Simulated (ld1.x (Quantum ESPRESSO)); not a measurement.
Pseudopotential generation for Pa (Z = 91): TM, PBE, scalar-relativistic.

ld1.x (Quantum ESPRESSO) 7.5 was run on this input:

```
&input
   title='Pa', zed=91., rel=1, dft='PBE', iswitch=3,
   config='[Rn] 5f1.5 6d1.5 7s2 7p0',
   nld=4, rlderiv=4.50, eminld=-4.0, emaxld=5.0, deld=0.02
 /
 &inputp
   pseudotype=2, tm=.true., lloc=0,
   nlcc=.false.,
   file_pseudopw='Pa.UPF', file_wfcaegen='ae.wfc', file_wfcncgen='nc.wfc', file_beta='beta', file_chi='chi'
 /
4
6P  2  1   6.00   0.00  3.15  3.15  0.0
6D  3  2   1.50   0.00  4.15  4.15  0.0
5F  4  3   1.50   0.00  1.25  1.25  0.0
7S  1  0   2.00   0.00  2.65  2.65  0.0
 &test
   configts(1)='5f1.5 6p6 6d1.5 7s2 7p0'
 /
```

Command:

```bash
ld1.x < Pa.in > Pa.out
```

Resulting log (shortened: banner, matrices, multipoles, cross overlaps and the repeated all-electron block are left out):

```
Program LD1 v.7.5
     --------------------------- All-electron run ----------------------------

     Pa
     scalar relativistic calculation

     atomic number is 91.00
     dft =PBE   lsd =0 sic =0 latt =0  beta=0.20 tr2=1.0E-14
     Exchange-correlation= PBE
                           (   1   4   3   4   0   0   0)
     mesh =1291 r(mesh) = 100.90107 a.u. xmin = -7.00 dx = 0.01250
     1 Ry =  13.60569312 eV, c = 137.03599908

     n l     nl                  e(Ry)          e(Ha)          e(eV)
     1 0     1S 1( 2.00)     -8309.5119     -4154.7560   -113056.6690
     2 0     2S 1( 2.00)     -1547.2604      -773.6302    -21051.5499
     2 1     2P 1( 6.00)     -1289.3668      -644.6834    -17542.7293
     3 0     3S 1( 2.00)      -389.2568      -194.6284     -5296.1086
     3 1     3P 1( 6.00)      -317.5021      -158.7510     -4319.8361
     4 0     4S 1( 2.00)       -98.5609       -49.2805     -1340.9896
     4 1     4P 1( 6.00)       -75.1240       -37.5620     -1022.1147
     3 2     3D 1(10.00)      -254.4170      -127.2085     -3461.5190
     5 0     5S 1( 2.00)       -21.8152       -10.9076      -296.8116
     5 1     5P 1( 6.00)       -14.6284        -7.3142      -199.0297
     4 2     4D 1(10.00)       -51.2446       -25.6223      -697.2181
     6 0     6S 1( 2.00)        -3.4529        -1.7265       -46.9796
     5 2     5D 1(10.00)        -6.9895        -3.4947       -95.0964
     4 3     4F 1(14.00)       -25.8043       -12.9021      -351.0848
     6 1     6P 1( 6.00)        -1.7182        -0.8591       -23.3775
     5 3     5F 1( 1.50)        -0.2712        -0.1356        -3.6896
     6 2     6D 1( 1.50)        -0.2010        -0.1005        -2.7349
     7 0     7S 1( 2.00)        -0.3190        -0.1595        -4.3403
     7 1     7P 1( 0.00)        -0.0885        -0.0442        -1.2038

     final scf error:  5.7E-15 reached in  39 iterations

     Etot =  -54411.813929 Ry,  -27205.906964 Ha, -740310.442582 eV

     Ekin =   63787.195547 Ry,   31893.597773 Ha,  867869.007783 eV
     Encl = -137552.888419 Ry,  -68776.444210 Ha,-1871502.388015 eV
     Eh   =   20279.014318 Ry,   10139.507159 Ha,  275910.045649 eV
     Exc  =    -925.135374 Ry,    -462.567687 Ha,  -12587.107998 eV

     normalization and overlap integrals

     s(1S/1S) =  1.000000  <r> =   0.0139  <r2> =    0.0003  r(max) =   0.0082
     s(2S/2S) =  1.000000  <r> =   0.0582  <r2> =    0.0040  r(max) =   0.0492
     s(2P/2P) =  1.000000  <r> =   0.0541  <r2> =    0.0036  r(max) =   0.0419
     s(3S/3S) =  1.000000  <r> =   0.1502  <r2> =    0.0258  r(max) =   0.1390
     s(3P/3P) =  1.000000  <r> =   0.1543  <r2> =    0.0276  r(max) =   0.1407
     s(4S/4S) =  1.000000  <r> =   0.3258  <r2> =    0.1197  r(max) =   0.3093
     s(4P/4P) =  1.000000  <r> =   0.3506  <r2> =    0.1395  r(max) =   0.3293
     s(3D/3D) =  1.000000  <r> =   0.1403  <r2> =    0.0230  r(max) =   0.1152
     s(5S/5S) =  1.000000  <r> =   0.6817  <r2> =    0.5192  r(max) =   0.6467
     s(5P/5P) =  1.000000  <r> =   0.7676  <r2> =    0.6610  r(max) =   0.7147
     s(4D/4D) =  1.000000  <r> =   0.3642  <r2> =    0.1526  r(max) =   0.3334
     s(6S/6S) =  1.000000  <r> =   1.5012  <r2> =    2.5158  r(max) =   1.3863
     s(5D/5D) =  1.000000  <r> =   0.9051  <r2> =    0.9301  r(max) =   0.8099
     s(4F/4F) =  1.000000  <r> =   0.3622  <r2> =    0.1539  r(max) =   0.2906
     s(6P/6P) =  1.000000  <r> =   1.8464  <r2> =    3.8357  r(max) =   1.6514
     s(5F/5F) =  1.000000  <r> =   1.5430  <r2> =    3.0045  r(max) =   1.1070
     s(6D/6D) =  1.000000  <r> =   3.1969  <r2> =   12.1870  r(max) =   2.4028
     s(7S/7S) =  1.000000  <r> =   4.0573  <r2> =   18.5981  r(max) =   3.4961
     s(7P/7P) =  1.000000  <r> =   6.0319  <r2> =   41.7930  r(max) =   4.8995

     ------------------------ End of All-electron run ------------------------

     --------------------- Generating NC pseudopotential ---------------------

      Generating local pot.: lloc=0, matching radius rcloc =   2.6500

      Wfc   6P  rcut= 3.124  Using Troullier-Martins method

      Wfc   6D  rcut= 4.113  Using Troullier-Martins method

      Wfc   5F  rcut= 1.239  Using Troullier-Martins method

     ------------------- End of pseudopotential generation -------------------

     Computing logarithmic derivative in   4.51728
     Computing logarithmic derivative in   4.51728
     Computing the partial wave expansion
       no projector for channel:   0
     R is outside the sphere for l=    1 j= 0.00
     R is outside the sphere for l=    2 j= 0.00
     R is outside the sphere for l=    3 j= 0.00

     ---------------------- Testing the pseudopotential ----------------------

     Pa
     scalar relativistic calculation

     atomic number is 91.00   valence charge is 11.00
     dft =PBE   lsd =0 sic =0 latt =0  beta=0.20 tr2=1.0E-14
     mesh =1291 r(mesh) = 100.90107 xmin = -7.00 dx = 0.01250

     n l     nl             e AE (Ry)        e PS (Ry)    De AE-PS (Ry)
     4 3     5F   1( 1.50)       -0.27118       -0.27107       -0.00012
     2 1     6P   1( 6.00)       -1.71821       -1.71821       -0.00000
     3 2     6D   1( 1.50)       -0.20101       -0.20101        0.00000
     1 0     7S   1( 2.00)       -0.31900       -0.31900       -0.00000
     3 1     7P   1( 0.00)       -0.08848       -0.07741       -0.01106  !

     eps = 2.5E-15  iter = 27

     Etot =  -54411.813929 Ry,  -27205.906964 Ha, -740310.442582 eV
     Etotps =   -57.044544 Ry,     -28.522272 Ha,    -776.130560 eV

     Ekin =      27.989667 Ry,      13.994834 Ha,     380.818821 eV
     Encl =     -79.758974 Ry,     -39.879487 Ha,   -1085.176126 eV
     Ehrt =      47.708297 Ry,      23.854148 Ha,     649.104444 eV
     Ecxc =      -7.774311 Ry,      -3.887156 Ha,    -105.774892 eV
     Epseu=     -45.209222 Ry,     -22.604611 Ha,    -615.102806 eV

     ---------------------- End of pseudopotential test ----------------------
```

Generation and configuration tests took about 2.4 s on one core of a shared server CPU.

Transferability test of the new file with ld1.x, input:

```
&input
   title='Pa', zed=91., rel=1, dft='PBE', iswitch=2,
   config='[Rn] 5f1.5 6d1.5 7s2 7p0'
 /
 &test
   file_pseudo='Pa.UPF', nconf=8,
   configts(1)='5f1.5 6p6 6d1.5 7s2 7p0',
   configts(2)='5f2 6p6 6d1 7s2 7p0',
   configts(3)='5f2 6p6 6d1 7s1 7p0',
   configts(4)='5f2 6p6 6d1 7s0 7p0',
   configts(5)='5f2 6p6 6d1 7s1 7p1',
   configts(6)='5f1 6p6 6d1 7s2 7p0',
   configts(7)='5f1 6p6 6d2 7s2 7p0',
   configts(8)='5f3 6p6 6d0 7s2 7p0'
 /
```

```bash
ld1.x < Pa.test.in > Pa.test.out
```

Pseudopotential blocks of its output, shortened (energy terms left out; the distinct warnings before each block abridged to one line each):

```
     ---------------------- Testing the pseudopotential ----------------------

     n l     nl             e AE (Ry)        e PS (Ry)    De AE-PS (Ry)
     4 3     5F   1( 1.50)       -0.27118       -0.27107       -0.00012
     2 1     6P   1( 6.00)       -1.71821       -1.71821       -0.00000
     3 2     6D   1( 1.50)       -0.20101       -0.20101        0.00000
     1 0     7S   1( 2.00)       -0.31900       -0.31900       -0.00000
     3 1     7P   1( 0.00)       -0.08848       -0.07741       -0.01106  !

     eps = 2.4E-15  iter = 27

     Etot =  -54411.813929 Ry,  -27205.906965 Ha, -740310.442585 eV
     Etotps =   -57.044544 Ry,     -28.522272 Ha,    -776.130560 eV

     ---------------------- End of pseudopotential test ----------------------

          ---------------------- Testing the pseudopotential ----------------------

     n l     nl             e AE (Ry)        e PS (Ry)    De AE-PS (Ry)
     4 3     5F   1( 2.00)       -0.17264       -0.17030       -0.00234
     2 1     6P   1( 6.00)       -1.64627       -1.64212       -0.00415
     3 2     6D   1( 1.00)       -0.17386       -0.17548        0.00162
     1 0     7S   1( 2.00)       -0.30586       -0.30786        0.00200
     3 1     7P   1( 0.00)       -0.08557       -0.07610       -0.00947  !

     eps = 1.7E-15  iter = 26

     Etot =  -54411.832581 Ry,  -27205.916291 Ha, -740310.696359 eV
     Etotps =   -57.060790 Ry,     -28.530395 Ha,    -776.351602 eV
     dEtot_ae =      -0.018652 Ry
     dEtot_ps =      -0.016246 Ry,   Delta E=      -0.002406 Ry

     ---------------------- End of pseudopotential test ----------------------

          ---------------------- Testing the pseudopotential ----------------------

     n l     nl             e AE (Ry)        e PS (Ry)    De AE-PS (Ry)
     4 3     5F   1( 2.00)       -0.60702       -0.59861       -0.00841  !
     2 1     6P   1( 6.00)       -2.08426       -2.07533       -0.00893  !
     3 2     6D   1( 1.00)       -0.57425       -0.57432        0.00006
     1 0     7S   1( 1.00)       -0.67047       -0.67122        0.00075
     3 1     7P   1( 0.00)       -0.38894       -0.37044       -0.01850  !

     eps = 9.6E-15  iter = 26

     Etot =  -54411.348346 Ry,  -27205.674173 Ha, -740304.108003 eV
     Etotps =   -56.574711 Ry,     -28.287356 Ha,    -769.738159 eV
     dEtot_ae =       0.465583 Ry
     dEtot_ps =       0.469833 Ry,   Delta E=      -0.004250 Ry

     ---------------------- End of pseudopotential test ----------------------

          ---------------------- Testing the pseudopotential ----------------------

     n l     nl             e AE (Ry)        e PS (Ry)    De AE-PS (Ry)
     4 3     5F   1( 2.00)       -1.10799       -1.09599       -0.01201  !
     2 1     6P   1( 6.00)       -2.58686       -2.57457       -0.01229  !
     3 2     6D   1( 1.00)       -1.02887       -1.02619       -0.00268
     1 0     7S   1( 0.00)       -1.07505       -1.07392       -0.00113
     3 1     7P   1( 0.00)       -0.73429       -0.70288       -0.03141  !

     eps = 7.8E-15  iter = 15

     Etot =  -54410.479229 Ry,  -27205.239614 Ha, -740292.283059 eV
     Etotps =   -55.705618 Ry,     -27.852809 Ha,    -757.913545 eV
     dEtot_ae =       1.334701 Ry
     dEtot_ps =       1.338926 Ry,   Delta E=      -0.004225 Ry

     ---------------------- End of pseudopotential test ----------------------

          ---------------------- Testing the pseudopotential ----------------------

     n l     nl             e AE (Ry)        e PS (Ry)    De AE-PS (Ry)
     4 3     5F   1( 2.00)       -0.26910       -0.27486        0.00577  !
     2 1     6P   1( 6.00)       -1.74505       -1.75004        0.00499
     3 2     6D   1( 1.00)       -0.24932       -0.25981        0.01049  !
     1 0     7S   1( 1.00)       -0.36563       -0.37463        0.00900  !
     3 1     7P   1( 1.00)       -0.13156       -0.12596       -0.00560  !

     eps = 6.9E-15  iter = 29

     Etot =  -54411.605418 Ry,  -27205.802709 Ha, -740307.605648 eV
     Etotps =   -56.820501 Ry,     -28.410250 Ha,    -773.082298 eV
     dEtot_ae =       0.208511 Ry
     dEtot_ps =       0.224043 Ry,   Delta E=      -0.015532 Ry

     ---------------------- End of pseudopotential test ----------------------

          Warning: n=2, l=1 expected 0 nodes, found 1
     ---------------------- Testing the pseudopotential ----------------------

     n l     nl             e AE (Ry)        e PS (Ry)    De AE-PS (Ry)
     4 3     5F   1( 1.00)       -0.92804       -0.85537       -0.07267  !
     2 1     6P   1( 6.00)       -2.33686       -2.28983       -0.04703  !
     3 2     6D   1( 1.00)       -0.71225       -0.68549       -0.02676  !
     1 0     7S   1( 2.00)       -0.75708       -0.74916       -0.00791  !
     3 1     7P   1( 0.00)       -0.43811       -0.40213       -0.03598  !

     eps = 2.9E-15  iter = 18

     Etot =  -54411.294897 Ry,  -27205.647449 Ha, -740303.380798 eV
     Etotps =   -56.544186 Ry,     -28.272093 Ha,    -769.322845 eV
     dEtot_ae =       0.519032 Ry
     dEtot_ps =       0.500358 Ry,   Delta E=       0.018674 Ry

     ---------------------- End of pseudopotential test ----------------------

          ---------------------- Testing the pseudopotential ----------------------

     n l     nl             e AE (Ry)        e PS (Ry)    De AE-PS (Ry)
     4 3     5F   1( 1.00)       -0.37693       -0.36043       -0.01650  !
     2 1     6P   1( 6.00)       -1.79187       -1.78440       -0.00747  !
     3 2     6D   1( 2.00)       -0.22881       -0.22222       -0.00659  !
     1 0     7S   1( 2.00)       -0.33113       -0.32960       -0.00154
     3 1     7P   1( 0.00)       -0.09066       -0.07692       -0.01374  !

     eps = 9.5E-15  iter = 31

     Etot =  -54411.757695 Ry,  -27205.878847 Ha, -740309.677476 eV
     Etotps =   -56.991844 Ry,     -28.495922 Ha,    -775.413539 eV
     dEtot_ae =       0.056234 Ry
     dEtot_ps =       0.052700 Ry,   Delta E=       0.003534 Ry

     ---------------------- End of pseudopotential test ----------------------

          ---------------------- Testing the pseudopotential ----------------------

     n l     nl             e AE (Ry)        e PS (Ry)    De AE-PS (Ry)
     4 3     5F   1( 3.00)       -0.01732       -0.00381       -0.01350  !
     2 1     6P   1( 6.00)       -1.52484       -1.51214       -0.01270  !
     3 2     6D   1( 0.00)       -0.12985       -0.13512        0.00527  !
     1 0     7S   1( 2.00)       -0.28226       -0.29143        0.00917  !
     3 1     7P   1( 0.00)       -0.08049       -0.07495       -0.00554  !

     eps = 2.2E-15  iter = 31

     Etot =  -54411.773926 Ry,  -27205.886963 Ha, -740309.898312 eV
     Etotps =   -56.987190 Ry,     -28.493595 Ha,    -775.350219 eV
     dEtot_ae =       0.040003 Ry
     dEtot_ps =       0.057354 Ry,   Delta E=      -0.017351 Ry

     ---------------------- End of pseudopotential test ----------------------
```
